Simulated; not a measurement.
Consider the formal hydrolysis of the Si–Cl bond: `Cl[SiH2]C[SiH2]Cl` + H₂O → `O[SiH2]C[SiH2]Cl` + HCl.

Gas-phase electronic energies from the program, PBE0-D4/def2-TZVP geometries. CCSD(T)/CBS is the MP2 limit (def2-TZVPP, def2-QZVPP) plus CCSD(T) − MP2 in def2-TZVPP, frozen cores. This one scheme is used for every species. Functionals use def2-TZVPP. B3LYP here is the variant with VWN-RPA as its local correlation; programs differ in this. One conformer a species, not always the lowest.

| level | ΔE (kcal/mol) | difference from CCSD(T)/CBS |
| --- | --- | --- |
| PBE-D4 | 3.0 | 0.7 |
| r2SCAN-D4 | 1.8 | -0.5 |
| PBE0-D4 | 3.0 | 0.7 |
| B3LYP-D4 | 1.2 | -1.1 |
| ωB97X-V | 1.5 | -0.8 |
| ωB97M-V | 1.6 | -0.7 |
| B2PLYP | 1.0 | -1.3 |
| PBE | 2.8 | 0.5 |
| r2SCAN | 1.7 | -0.6 |
| PBE0 | 2.8 | 0.5 |
| B3LYP | 0.9 | -1.4 |
| HF/def2-TZVPP | 0.3 | -2.0 |
| MP2/def2-TZVPP | 1.9 | -0.4 |
| SCS-MP2/def2-TZVPP | 1.1 | -1.2 |
| CCSD/def2-TZVPP | 0.8 | -1.5 |
| CCSD(T)/def2-TZVPP | 1.0 | -1.3 |
| HF/def2-QZVPP | 0.3 | -2.0 |
| MP2/def2-QZVPP | 2.6 | 0.3 |
| SCS-MP2/def2-QZVPP | 1.8 | -0.5 |
| HF/CBS(def2) | 0.3 | -2.0 |
| MP2/CBS(def2) | 3.2 | 0.9 |
| CCSD/CBS(def2) | 2.0 | -0.3 |
| CCSD(T)/CBS | 2.3 | 0 |

Largest T1 diagnostic among the species: 0.010.

In def2-TZVPP, CCSD(T) changes the Hartree–Fock value by +0.7 kcal/mol (the triples alone add +0.3 kcal/mol) and MP2 changes it by +1.6 kcal/mol.

CCSD(T)/CBS has its own doubt, a few kJ/mol and more with outer-core shells, so smaller differences from it don't rank the levels.

Wall-clock times of runs on species here (2 to 12 atoms): B97M-V/def2-TZVPP single point (3 runs), 0.55 to 21 s each on 2 threads; MP2/def2-QZVPP single point (2 runs), 8.5 to 30 s each on 2 to 4 threads, plus one NVIDIA H100 GPU for one of the runs. The processor was Arm Neoverse V2 (where recorded). Some hosts and some GPUs were shared with other jobs. The program was a development build.
